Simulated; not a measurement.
All-electron atom: Bh3+ in [Rn] 5f14 6d3 7p1 (not the ground configuration).

Calculated with a radial shooting solver on a logarithmic mesh with Libxc functionals: scalar-relativistic Kohn-Sham, PBE, spin-unpolarised, spherical densities, finite nucleus; Fermi nuclear charge, rms radius 5.97 fm (estimated from 0.836 A^(1/3) + 0.57 fm).

Energy parts (hartree):
part                        energy
total                  -41477.4136
kinetic                 52899.9681
electron-nucleus      -108629.0167
Hartree                 14875.7271
exchange-correlation     -624.0921

Orbitals (lengths in bohr, moments of r in powers of bohr; <r^-3> diverges for s and p1/2; r(max) is where P^2 peaks):
| orbital | occ. | eigenvalue (hartree) | <1/r> | r(max) | <r^-3> |
|---|---|---|---|---|---|
| 1s | 2 | -6243.610 | 166.8 | 0.005940 | - |
| 2s | 2 | -1243.964 | 39.42 | 0.03748 | - |
| 2p | 6 | -964.4479 | 29.47 | 0.03389 | 93240 |
| 3s | 2 | -329.7527 | 14.21 | 0.1077 | - |
| 3p | 6 | -254.6109 | 11.50 | 0.1147 | 24050 |
| 3d | 10 | -204.3809 | 10.43 | 0.09467 | 2257 |
| 4s | 2 | -92.37030 | 6.228 | 0.2386 | - |
| 4p | 6 | -68.00030 | 5.191 | 0.2632 | 6832 |
| 4d | 10 | -48.86053 | 4.662 | 0.2657 | 600.5 |
| 4f | 14 | -30.41120 | 4.313 | 0.2251 | 140.4 |
| 5s | 2 | -23.55224 | 2.926 | 0.4790 | - |
| 5p | 6 | -15.56655 | 2.433 | 0.5430 | 1872 |
| 5d | 10 | -8.77120 | 2.063 | 0.6002 | 142.1 |
| 6s | 2 | -4.79098 | 1.285 | 0.9745 | - |
| 6p | 6 | -2.79466 | 0.9930 | 1.184 | 331.6 |
| 5f | 14 | -2.54233 | 1.579 | 0.6856 | 21.62 |
| 6d | 3 | -1.24148 | 0.6840 | 1.573 | 14.66 |
| 7p | 1 | -0.82026 | 0.3987 | 2.890 | 52.51 |

The highest occupied level is 7p at -22.320 eV. The density falls to 0.001 e/bohr^3 at r = 4.20 bohr.

Time and hardware: the run behind this took 0.2 s on one thread (processor not recorded).
